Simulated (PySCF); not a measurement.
PySCF input for SiF2Cl, SMILES F[Si](F)Cl, multiplicity 2, PBE/def2-TZVPD. Geometry: B3LYP-D3(BJ)/def2-SVP.

```python
import numpy as np
from pyscf import gto, scf, dft, lo
from pyscf.data import radii
from pyscf.prop.polarizability import uks as pol

mol = gto.M(
    atom='''
    Si   -0.43488036   -0.41924052   -0.00000000
    F    -1.14176153    0.24098475    1.29614932
    F    -1.14176154    0.24098475   -1.29614931
    Cl    1.56706074    0.09009657   -0.00000000
    ''',
    basis='def2-TZVPD',
    charge=0,
    spin=1,
    max_memory=1600,
    verbose=4,
)
mf = dft.UKS(mol, xc='pbe').density_fit(auxbasis='def2-universal-jkfit')
mf.grids.level = 3
mf.conv_tol = 1e-10
mf.max_cycle = 100
mf.kernel()
fine, coarse = mf.grids, dft.Grids(mol).set(level=1).build(with_non0tab=True)
for _ in range(3):  # follow internal instabilities
    mf.grids = coarse
    mo, _, stable, _ = mf.stability(return_status=True, nroots=4)
    mf.grids = fine
    if stable:
        break
    mf.kernel(mf.make_rdm1(mo, mf.mo_occ))
mf.analyze()

# [left out here: the lines that compute and print the populations, bond orders and multipoles]
```

Program output:

```
[...]
spin_pop of  1 F 4dx2-y2    0.00000
spin_pop of  1 F 5dxy      0.00005
spin_pop of  1 F 5dyz      0.00007
spin_pop of  1 F 5dz^2     0.00001
spin_pop of  1 F 5dxz      0.00004
spin_pop of  1 F 5dx2-y2    0.00006
spin_pop of  1 F 4f-3      0.00000
spin_pop of  1 F 4f-2      0.00001
spin_pop of  1 F 4f-1      0.00001
spin_pop of  1 F 4f+0      0.00000
spin_pop of  1 F 4f+1      0.00000
spin_pop of  1 F 4f+2      0.00000
spin_pop of  1 F 4f+3      0.00000
spin_pop of  2 F 1s       -0.00000
spin_pop of  2 F 2s        0.00252
spin_pop of  2 F 3s        0.00012
spin_pop of  2 F 4s        0.00038
spin_pop of  2 F 5s        0.00060
spin_pop of  2 F 6s        0.00035
spin_pop of  2 F 2px      -0.00065
spin_pop of  2 F 2py       0.04375
spin_pop of  2 F 2pz       0.00922
spin_pop of  2 F 3px       0.00001
spin_pop of  2 F 3py       0.00193
spin_pop of  2 F 3pz       0.00004
spin_pop of  2 F 4px       0.00004
spin_pop of  2 F 4py      -0.00002
spin_pop of  2 F 4pz       0.00020
spin_pop of  2 F 5px      -0.00001
spin_pop of  2 F 5py       0.00012
spin_pop of  2 F 5pz       0.00004
spin_pop of  2 F 3dxy      0.00006
spin_pop of  2 F 3dyz      0.00014
spin_pop of  2 F 3dz^2     0.00002
spin_pop of  2 F 3dxz      0.00001
spin_pop of  2 F 3dx2-y2   -0.00000
spin_pop of  2 F 4dxy      0.00008
spin_pop of  2 F 4dyz      0.00020
spin_pop of  2 F 4dz^2     0.00000
spin_pop of  2 F 4dxz     -0.00001
spin_pop of  2 F 4dx2-y2    0.00000
spin_pop of  2 F 5dxy      0.00005
spin_pop of  2 F 5dyz      0.00007
spin_pop of  2 F 5dz^2     0.00001
spin_pop of  2 F 5dxz      0.00004
spin_pop of  2 F 5dx2-y2    0.00006
spin_pop of  2 F 4f-3      0.00000
spin_pop of  2 F 4f-2      0.00001
spin_pop of  2 F 4f-1      0.00001
spin_pop of  2 F 4f+0      0.00000
spin_pop of  2 F 4f+1      0.00000
spin_pop of  2 F 4f+2      0.00000
spin_pop of  2 F 4f+3      0.00000
spin_pop of  3 Cl 1s       -0.00000
spin_pop of  3 Cl 2s       -0.00000
spin_pop of  3 Cl 3s        0.00121
spin_pop of  3 Cl 4s        0.00051
spin_pop of  3 Cl 5s        0.00066
spin_pop of  3 Cl 6s        0.00034
spin_pop of  3 Cl 2px       0.00000
spin_pop of  3 Cl 2py       0.00000
spin_pop of  3 Cl 2pz      -0.00000
spin_pop of  3 Cl 3px       0.05181
spin_pop of  3 Cl 3py       0.05842
spin_pop of  3 Cl 3pz      -0.00261
spin_pop of  3 Cl 4px       0.00014
spin_pop of  3 Cl 4py       0.00113
spin_pop of  3 Cl 4pz       0.00005
spin_pop of  3 Cl 5px       0.00029
spin_pop of  3 Cl 5py       0.00000
spin_pop of  3 Cl 5pz      -0.00000
spin_pop of  3 Cl 6px       0.00007
spin_pop of  3 Cl 6py       0.00004
spin_pop of  3 Cl 6pz      -0.00000
spin_pop of  3 Cl 7px       0.00000
spin_pop of  3 Cl 7py       0.00001
spin_pop of  3 Cl 7pz       0.00000
spin_pop of  3 Cl 3dxy     -0.00052
spin_pop of  3 Cl 3dyz      0.00002
spin_pop of  3 Cl 3dz^2    -0.00008
spin_pop of  3 Cl 3dxz      0.00003
spin_pop of  3 Cl 3dx2-y2    0.00012
spin_pop of  3 Cl 4dxy      0.00021
spin_pop of  3 Cl 4dyz     -0.00001
spin_pop of  3 Cl 4dz^2     0.00002
spin_pop of  3 Cl 4dxz     -0.00001
spin_pop of  3 Cl 4dx2-y2   -0.00001
spin_pop of  3 Cl 5dxy     -0.00001
spin_pop of  3 Cl 5dyz     -0.00000
spin_pop of  3 Cl 5dz^2     0.00011
spin_pop of  3 Cl 5dxz     -0.00000
spin_pop of  3 Cl 5dx2-y2    0.00001
spin_pop of  3 Cl 4f-3      0.00008
spin_pop of  3 Cl 4f-2      0.00002
spin_pop of  3 Cl 4f-1      0.00001
spin_pop of  3 Cl 4f+0      0.00002
spin_pop of  3 Cl 4f+1      0.00003
spin_pop of  3 Cl 4f+2      0.00000
spin_pop of  3 Cl 4f+3      0.00005
 ** Mulliken Spin Density (per atom)  **
spin density of  0 Si =      0.76905
spin density of  1 F =      0.05939
spin density of  2 F =      0.05939
spin density of  3 Cl =      0.11217
 ** Mulliken pop alpha/beta on meta-lowdin orthogonal AOs **
 ** Mulliken pop       alpha | beta **
pop of  0 Si 1s        0.99999 | 0.99999
pop of  0 Si 2s        0.99979 | 0.99978
pop of  0 Si 3s        0.74357 | 0.36386
pop of  0 Si 4s        0.00868 | 0.00409
pop of  0 Si 5s        0.00055 | 0.00061
pop of  0 Si 6s        0.00023 | 0.00022
pop of  0 Si 2px       0.99990 | 0.99991
pop of  0 Si 2py       0.99991 | 0.99991
pop of  0 Si 2pz       0.99990 | 0.99991
pop of  0 Si 3px       0.26137 | 0.24698
pop of  0 Si 3py       0.51557 | 0.16325
pop of  0 Si 3pz       0.21013 | 0.20494
pop of  0 Si 4px       0.00679 | 0.00675
pop of  0 Si 4py       0.00346 | 0.00264
pop of  0 Si 4pz       0.00522 | 0.00511
pop of  0 Si 5px       0.00085 | 0.00087
pop of  0 Si 5py       0.00026 | 0.00023
pop of  0 Si 5pz       0.00177 | 0.00177
pop of  0 Si 6px       0.00005 | 0.00005
pop of  0 Si 6py       0.00006 | 0.00002
pop of  0 Si 6pz       0.00012 | 0.00012
pop of  0 Si 3dxy      0.00593 | 0.00564
pop of  0 Si 3dyz      0.00550 | 0.00529
pop of  0 Si 3dz^2     0.01042 | 0.00672
pop of  0 Si 3dxz      0.00691 | 0.00680
pop of  0 Si 3dx2-y2    0.01366 | 0.00568
pop of  0 Si 4dxy      0.00072 | 0.00074
pop of  0 Si 4dyz      0.00090 | 0.00093
pop of  0 Si 4dz^2     0.00159 | 0.00159
pop of  0 Si 4dxz      0.00173 | 0.00170
pop of  0 Si 4dx2-y2    0.00078 | 0.00093
pop of  0 Si 5dxy      0.00026 | 0.00024
pop of  0 Si 5dyz      0.00050 | 0.00051
pop of  0 Si 5dz^2     0.00064 | 0.00058
pop of  0 Si 5dxz      0.00061 | 0.00061
pop of  0 Si 5dx2-y2    0.00045 | 0.00024
pop of  0 Si 4f-3      0.00038 | 0.00045
pop of  0 Si 4f-2      0.00009 | 0.00011
pop of  0 Si 4f-1      0.00022 | 0.00023
pop of  0 Si 4f+0      0.00093 | 0.00099
pop of  0 Si 4f+1      0.00045 | 0.00046
pop of  0 Si 4f+2      0.00072 | 0.00090
pop of  0 Si 4f+3      0.00042 | 0.00057
pop of  1 F 1s        0.99998 | 0.99998
pop of  1 F 2s        0.92738 | 0.92487
pop of  1 F 3s        0.00142 | 0.00129
pop of  1 F 4s        0.00081 | 0.00043
pop of  1 F 5s        0.00089 | 0.00029
pop of  1 F 6s        0.00049 | 0.00014
pop of  1 F 2px       0.94032 | 0.94097
pop of  1 F 2py       0.95730 | 0.91356
pop of  1 F 2pz       0.91429 | 0.90507
pop of  1 F 3px       0.00122 | 0.00121
pop of  1 F 3py       0.00250 | 0.00057
pop of  1 F 3pz       0.00057 | 0.00053
pop of  1 F 4px       0.00042 | 0.00038
pop of  1 F 4py       0.00040 | 0.00042
pop of  1 F 4pz       0.00072 | 0.00052
pop of  1 F 5px       0.00042 | 0.00043
pop of  1 F 5py       0.00059 | 0.00046
pop of  1 F 5pz       0.00035 | 0.00032
pop of  1 F 3dxy      0.00059 | 0.00053
pop of  1 F 3dyz      0.00142 | 0.00127
pop of  1 F 3dz^2     0.00140 | 0.00138
pop of  1 F 3dxz      0.00139 | 0.00138
pop of  1 F 3dx2-y2    0.00047 | 0.00047
pop of  1 F 4dxy      0.00029 | 0.00021
pop of  1 F 4dyz      0.00064 | 0.00045
pop of  1 F 4dz^2     0.00052 | 0.00052
pop of  1 F 4dxz      0.00048 | 0.00049
pop of  1 F 4dx2-y2    0.00024 | 0.00024
pop of  1 F 5dxy      0.00012 | 0.00007
pop of  1 F 5dyz      0.00021 | 0.00014
pop of  1 F 5dz^2     0.00019 | 0.00018
pop of  1 F 5dxz      0.00016 | 0.00013
pop of  1 F 5dx2-y2    0.00018 | 0.00012
pop of  1 F 4f-3      0.00001 | 0.00000
pop of  1 F 4f-2      0.00004 | 0.00003
pop of  1 F 4f-1      0.00004 | 0.00003
pop of  1 F 4f+0      0.00003 | 0.00002
pop of  1 F 4f+1      0.00004 | 0.00004
pop of  1 F 4f+2      0.00002 | 0.00002
pop of  1 F 4f+3      0.00001 | 0.00000
pop of  2 F 1s        0.99998 | 0.99998
pop of  2 F 2s        0.92738 | 0.92487
pop of  2 F 3s        0.00142 | 0.00129
pop of  2 F 4s        0.00081 | 0.00043
pop of  2 F 5s        0.00089 | 0.00029
pop of  2 F 6s        0.00049 | 0.00014
pop of  2 F 2px       0.94032 | 0.94097
pop of  2 F 2py       0.95730 | 0.91356
pop of  2 F 2pz       0.91429 | 0.90507
pop of  2 F 3px       0.00122 | 0.00121
pop of  2 F 3py       0.00250 | 0.00057
pop of  2 F 3pz       0.00057 | 0.00053
pop of  2 F 4px       0.00042 | 0.00038
pop of  2 F 4py       0.00040 | 0.00042
pop of  2 F 4pz       0.00072 | 0.00052
pop of  2 F 5px       0.00042 | 0.00043
pop of  2 F 5py       0.00059 | 0.00046
pop of  2 F 5pz       0.00035 | 0.00032
pop of  2 F 3dxy      0.00059 | 0.00053
pop of  2 F 3dyz      0.00142 | 0.00127
pop of  2 F 3dz^2     0.00140 | 0.00138
pop of  2 F 3dxz      0.00139 | 0.00138
pop of  2 F 3dx2-y2    0.00047 | 0.00047
pop of  2 F 4dxy      0.00029 | 0.00021
pop of  2 F 4dyz      0.00064 | 0.00045
pop of  2 F 4dz^2     0.00052 | 0.00052
pop of  2 F 4dxz      0.00048 | 0.00049
pop of  2 F 4dx2-y2    0.00024 | 0.00024
pop of  2 F 5dxy      0.00012 | 0.00007
pop of  2 F 5dyz      0.00021 | 0.00014
pop of  2 F 5dz^2     0.00019 | 0.00018
pop of  2 F 5dxz      0.00016 | 0.00013
pop of  2 F 5dx2-y2    0.00018 | 0.00012
pop of  2 F 4f-3      0.00001 | 0.00000
pop of  2 F 4f-2      0.00004 | 0.00003
pop of  2 F 4f-1      0.00004 | 0.00003
pop of  2 F 4f+0      0.00003 | 0.00002
pop of  2 F 4f+1      0.00004 | 0.00004
pop of  2 F 4f+2      0.00002 | 0.00002
pop of  2 F 4f+3      0.00001 | 0.00000
pop of  3 Cl 1s        0.99999 | 0.99999
pop of  3 Cl 2s        0.99982 | 0.99982
pop of  3 Cl 3s        0.93497 | 0.93376
pop of  3 Cl 4s        0.00165 | 0.00114
pop of  3 Cl 5s        0.00107 | 0.00041
pop of  3 Cl 6s        0.00047 | 0.00013
pop of  3 Cl 2px       0.99994 | 0.99993
pop of  3 Cl 2py       0.99995 | 0.99994
pop of  3 Cl 2pz       0.99995 | 0.99995
pop of  3 Cl 3px       0.80316 | 0.75135
pop of  3 Cl 3py       0.95925 | 0.90082
pop of  3 Cl 3pz       0.95217 | 0.95478
pop of  3 Cl 4px       0.00159 | 0.00145
pop of  3 Cl 4py       0.00156 | 0.00043
pop of  3 Cl 4pz       0.00055 | 0.00050
pop of  3 Cl 5px       0.00058 | 0.00029
pop of  3 Cl 5py       0.00017 | 0.00017
pop of  3 Cl 5pz       0.00014 | 0.00015
pop of  3 Cl 6px       0.00015 | 0.00008
pop of  3 Cl 6py       0.00015 | 0.00012
pop of  3 Cl 6pz       0.00010 | 0.00010
pop of  3 Cl 7px       0.00012 | 0.00012
pop of  3 Cl 7py       0.00003 | 0.00002
pop of  3 Cl 7pz       0.00002 | 0.00002
pop of  3 Cl 3dxy      0.00242 | 0.00294
pop of  3 Cl 3dyz      0.00021 | 0.00018
pop of  3 Cl 3dz^2     0.00169 | 0.00178
pop of  3 Cl 3dxz      0.00199 | 0.00195
pop of  3 Cl 3dx2-y2    0.00417 | 0.00405
pop of  3 Cl 4dxy      0.00040 | 0.00019
pop of  3 Cl 4dyz      0.00006 | 0.00006
pop of  3 Cl 4dz^2     0.00014 | 0.00013
pop of  3 Cl 4dxz      0.00031 | 0.00032
pop of  3 Cl 4dx2-y2    0.00032 | 0.00033
pop of  3 Cl 5dxy      0.00011 | 0.00012
pop of  3 Cl 5dyz      0.00002 | 0.00002
pop of  3 Cl 5dz^2     0.00016 | 0.00005
pop of  3 Cl 5dxz      0.00016 | 0.00016
pop of  3 Cl 5dx2-y2    0.00012 | 0.00010
pop of  3 Cl 4f-3      0.00031 | 0.00022
pop of  3 Cl 4f-2      0.00005 | 0.00003
pop of  3 Cl 4f-1      0.00003 | 0.00002
pop of  3 Cl 4f+0      0.00009 | 0.00007
pop of  3 Cl 4f+1      0.00022 | 0.00019
pop of  3 Cl 4f+2      0.00010 | 0.00010
pop of  3 Cl 4f+3      0.00029 | 0.00024
In total            25.00000 | 24.00000
 [note: PySCF takes these on meta-Lowdin orbitals]
 ** Mulliken atomic charges   ( Nelec_alpha | Nelec_beta ) **
charge of  0Si =      1.14515  (     6.81195      6.04290 )
charge of  1F =     -0.45775  (     4.75857      4.69918 )
charge of  2F =     -0.45775  (     4.75857      4.69918 )
charge of  3Cl =     -0.22964  (     8.67091      8.55874 )
Dipole moment(X, Y, Z, Debye):  0.31168, -0.99694, -0.00000
Mulliken charges [ 0.5588 -0.1972 -0.1972 -0.1644] spin [0.79   0.0451 0.0451 0.1198]
lowdin charges [ 0.1205 -0.1967 -0.1967  0.2728] spin [0.5977 0.1192 0.1192 0.1638]
meta_lowdin charges [ 1.1451 -0.4578 -0.4578 -0.2296] spin [0.769  0.0594 0.0594 0.1122]
bond order Si1-F2: Mayer 1.111, Wiberg (Lowdin) 1.929
bond order Si1-F3: Mayer 1.111, Wiberg (Lowdin) 1.929
bond order F2-F3: Mayer 0.015, Wiberg (Lowdin) 0.254
bond order Si1-Cl4: Mayer 1.243, Wiberg (Lowdin) 2.062
bond order F2-Cl4: Mayer 0.022, Wiberg (Lowdin) 0.267
bond order F3-Cl4: Mayer 0.022, Wiberg (Lowdin) 0.267
dipole / D [ 0.3117 -0.9969 -0.    ] traceless quadrupole (Buckingham) / D A [[-0.0468  1.8265  0.    ]
 [ 1.8265  2.4238 -0.    ]
 [ 0.     -0.     -2.377 ]]
ESP charges [ 0.3492 -0.1437 -0.1437 -0.0618]
Isotropic polarizability 43.3777422947
Polarizability anisotropy 14.7921577795
 [note: in bohr^3; PySCF takes this from the diagonal elements only (53.17, 37.46, 39.50). The xy element is 3.83 in this frame, so the rotation-invariant anisotropy is larger]
```

The run converged.

Cost: roughly 3 core-minutes.
